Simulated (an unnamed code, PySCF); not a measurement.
Reaction R1 + R2 → P1, each structure at its B3LYP-D3(BJ)/def2-TZVP stationary point, reached from a drawn start (curvature not checked).
R1: C2H6O (SMILES COC), charge 0, multiplicity 1.
P1, C2H8O2 (SMILES COC.O) (charge 0, multiplicity 1):
```xyz
12

C      1.19522    -0.19204     0.72273
O     -0.01024     0.45361     0.35013
C     -1.16314    -0.26145     0.76022
H      1.26170    -1.19122     0.27775
H      1.26907    -0.28055     1.81253
H      2.01673     0.41871     0.35367
H     -1.18534    -1.26291     0.31591
H     -2.03053     0.30014     0.41906
H     -1.19650    -0.35405     1.85168
H     -0.03848     0.58138    -1.51875
O     -0.04455     0.45250    -2.48309
H     -0.07393     1.33588    -2.86185
```
R2: H2O (SMILES O), charge 0, multiplicity 1.

P less R. No zero-point or thermal terms. One arrangement of each flexible species, with no search for the lowest. No counterpoise correction.

Cores are frozen in the correlated methods. CBS(a, b) extrapolates the correlation energy as X⁻³ and adds the Hartree–Fock energy of set b.

Programs: unnamed code (Gaussian basis) for Hartree–Fock, density functionals and correlated methods; PySCF for the D3/D4 terms. All values are computed, each at the level named.

The comparison value is -260.5 meV (MP2/CBS(aug-cc-pVTZ, aug-cc-pVQZ) + ΔCCSD(T)/aug-cc-pVTZ). It is a level with limits of its own, not the exact answer.

Task: Order these levels by how close they come to the comparison value for the reaction energy, closest first: HF/aug-cc-pVDZ, HF/aug-cc-pVQZ, revPBE-D3(BJ)/def2-TZVPPD, r2SCAN-D4/def2-TZVPPD, BLYP-D4/def2-TZVPPD. Give each level's value less the comparison value.

Result: r2SCAN-D4/def2-TZVPPD (0.3 meV), BLYP-D4/def2-TZVPPD (7.6 meV), revPBE-D3(BJ)/def2-TZVPPD (31.1 meV), HF/aug-cc-pVDZ (104.7 meV), HF/aug-cc-pVQZ (125.7 meV)

The unnamed code is a program for electronic structure.
